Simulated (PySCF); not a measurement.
Al(Cl)3(NH3) (AlCl₃H₃N), SMILES N.[Cl][Al]([Cl])[Cl] (of its parts, which are bonded in the computed structure), neutral, multiplicity 1.

Geometry: B3LYP-D3(BJ)/def2-SVP. The isomer is the one that the SMILES or the coordinates give; other isomers of the formula were not compared.

Method: PySCF with C-PCM-PBE0/def2-SVP.

The values are the electrostatic part of the solvation free energy, E(continuum) − E(gas) at the gas-phase geometry, in a cavity of scaled van der Waals radii (PySCF's table); cavitation and dispersion terms are not included. A continuum can't describe solvent molecules that bind to the metal. In vacuum the orbital gap is 8.27 eV. The dipole moment in vacuum is 6.45 D.

Computed values in water (ε = 78.36), diethylether (ε = 4.24), toluene (ε = 2.37):
```json
[
 {"solvent": "water", "ε": "78.36", "ΔG(elec) (kcal/mol)": "-16.3", "dipole (D)": "7.75", "gap (eV)": "9.25"},
 {"solvent": "diethylether", "ε": "4.24", "ΔG(elec) (kcal/mol)": "-12.2", "dipole (D)": "7.42", "gap (eV)": "9.16"},
 {"solvent": "toluene", "ε": "2.37", "ΔG(elec) (kcal/mol)": "-9.0", "dipole (D)": "7.16", "gap (eV)": "9.02"}
]
```
